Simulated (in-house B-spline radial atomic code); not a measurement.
## Response and correlation of Pu⁶⁴⁺

Closed shell [Ar] 3d10 4s2. Computed with an all-electron radial atomic-structure program (B-spline basis): Dirac-Hartree-Fock, relativistic RPA (time-dependent Dirac-Hartree-Fock) for the response and second-order many-body perturbation theory for correlation, no-pair Dirac-Coulomb Hamiltonian, finite nucleus.

Command:
```bash
python run_mb.py task.json out
```
Settings (nuclear radius in fm, box in bohr, cutoff in hartree):
```
basis_form          2
Z                   94
core_configuration  [Ar] 3d10 4s2
rms_radius          5.8948
mass_number         244
speed_of_light      137.036
box_radius          1.595
lmax                7
intervals           54
virtual_cutoff      220900.0
```

Time taken, with all properties: 3.3 s on 1 thread of Arm Neoverse V2, with other jobs on the host.

| multipole (bohr³, bohr⁵, bohr⁷) | uncoupled | coupled RPA |
| --- | --- | --- |
| dipole | 0.0080343 | 0.0088079 |
| quadrupole | 0.00023471 | 0.00024765 |
| octupole | 1.5084e-05 | ? |

What is the coupled octupole polarisability?

1.575e-05 atomic units, +4 % against the uncoupled value.

Which subshells carry the dipole polarisability?

4s1/2 95.4 %, 3d5/2 2.3 %, 3d3/2 1.4 %.

What does the dipole shielding factor come to?

The dipole shielding factor is 0.317, against the exact N/Z = 30/94 = 0.319 of the non-relativistic theorem.

Dipole polarisability at imaginary frequency:

```json
{"u (Eh)": "0", "α(iu) (bohr³)": "0.008808"}
{"u (Eh)": "10.5", "α(iu) (bohr³)": "0.004384"}
{"u (Eh)": "26.2", "α(iu) (bohr³)": "0.002106"}
{"u (Eh)": "52.4", "α(iu) (bohr³)": "0.001082"}
{"u (Eh)": "78.6", "α(iu) (bohr³)": "0.0007598"}
{"u (Eh)": "105", "α(iu) (bohr³)": "0.0005905"}
{"u (Eh)": "157", "α(iu) (bohr³)": "0.0003975"}
{"u (Eh)": "210", "α(iu) (bohr³)": "0.0002827"}
{"u (Eh)": "262", "α(iu) (bohr³)": "0.0002109"}
{"u (Eh)": "367", "α(iu) (bohr³)": "0.0001283"}
{"u (Eh)": "524", "α(iu) (bohr³)": "7.206e-05"}
{"u (Eh)": "786", "α(iu) (bohr³)": "3.576e-05"}
{"u (Eh)": "1050", "α(iu) (bohr³)": "2.125e-05"}
{"u (Eh)": "1570", "α(iu) (bohr³)": "1.01e-05"}
{"u (Eh)": "2620", "α(iu) (bohr³)": "3.813e-06"}
{"u (Eh)": "5240", "α(iu) (bohr³)": "9.905e-07"}
```

What dispersion coefficients follow for two such ions (the dispersion part alone)?

C6 = (3/π)∫α(iu)²du = 0.0007023 hartree·bohr⁶ and C8 = 0.0001611 hartree·bohr⁸.

Second-order correlation energy by the highest angular momentum of the excited pair (hartree): s -0.03644, p -0.3015, d -0.5224, f -0.6622, g -0.2017, h -0.08635, i -0.03876, k -0.01955.

What is the second-order correlation energy at the partial-wave limit?

The listed waves sum to -1.8689 hartree; extrapolating the increments as (l + 1/2)⁻⁴ gives -1.9089 hartree, -1.73 eV per electron.
